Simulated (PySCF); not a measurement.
Basis-set dependence of excited states

Species: butyl vinyl ether, C6H12O.
SMILES with atom numbers: `[CH2:1]=[CH:2][O:3][CH2:4][CH2:5][CH2:6][CH3:7]` (hydrogens: H8, H9 on C1; H10 on C2; H11, H12 on C4; H13, H14 on C5; H15, H16 on C6; H17, H18, H19 on C7)

Cartesian coordinates in Å at the PBE0-D3(BJ)/def2-SVP level; atoms count from 1:
```
atom  x, y, z in Å
C1     4.358    0.337   -0.241
C2     3.714   -0.611    0.451
O3     2.394   -0.747    0.641
C4     1.545    0.212    0.057
C5     0.115   -0.128    0.409
C6    -0.889    0.852   -0.182
C7    -2.329    0.517    0.169
H8     3.852    1.153   -0.759
H9     5.446    0.299   -0.294
H10    4.255   -1.416    0.958
H11    1.688    0.220   -1.041
H12    1.810    1.222    0.424
H13   -0.102   -1.151    0.058
H14    0.019   -0.152    1.508
H15   -0.652    1.873    0.166
H16   -0.772    0.877   -1.280
H17   -3.032    1.239   -0.272
H18   -2.606   -0.485   -0.197
H19   -2.485    0.523    1.259
```

TDDFT with PBE0 (PySCF), vertical singlets, core orbitals frozen in the response, spherical d and f functions. The structure is a single PBE0-D3(BJ)/def2-SVP conformer in the gas phase; no vibrational or solvent corrections.

**Question.** How do the low singlets change with the basis? Take 6-31G*, 6-31+G*, def2-SVP, def2-SVPD, aug-cc-pVDZ and def2-TZVP.

**Answer.** 

```tsv
basis	functions	diffuse	S1 (eV)	S2 (eV)	S3 (eV)	S4 (eV)	S5 (eV)	LUMO (eV)	α (au)
6-31G*	122	no	7.55	8.04	8.26	8.55	8.80	1.51	67.1
6-31+G*	150	yes	6.07	6.30	6.63	6.85	6.97	0.55	76.1
def2-SVP	158	no	7.37	7.44	7.75	7.90	8.31	1.18	69.9
def2-SVPD	239	yes	6.42	6.75	6.94	7.12	7.52	0.74	80.8
aug-cc-pVDZ	269	yes	5.69	6.00	6.13	6.34	6.57	-0.05	83.4
def2-TZVP	289	no	6.83	7.11	7.33	7.38	7.81	0.92	78.9
```

States are compared by their number. Against the largest diffuse basis here (aug-cc-pVDZ, itself not a converged limit), sets without diffuse functions differ by up to 1.86 eV in S1 and 2.23 eV in S5; the smaller diffuse sets differ by up to 0.73 and 0.95 eV. State by state, the largest deviation of a set without diffuse functions is S1 1.86, S2 2.04, S3 2.13, S4 2.22, S5 2.23 eV. The same number needn't mean the same state in each row. Against aug-cc-pVDZ the polarisability deviates by -20% in 6-31G*, -9% in 6-31+G*, -16% in def2-SVP, -3% in def2-SVPD, -5% in def2-TZVP. A single + in a Pople set puts diffuse functions on heavy atoms only.

Wall times with 19 atoms in the input: TDDFT PBE0/6-31G*, 21 s; TDDFT PBE0/6-31+G*, 24 s; TDDFT PBE0/def2-SVP, 30 s; TDDFT PBE0/aug-cc-pVDZ, 85 s; TDDFT PBE0/def2-TZVP, 97 s; TDDFT PBE0/def2-SVPD, 2.3 min. They ran on one thread (processor not recorded). This isn't a like-for-like benchmark.
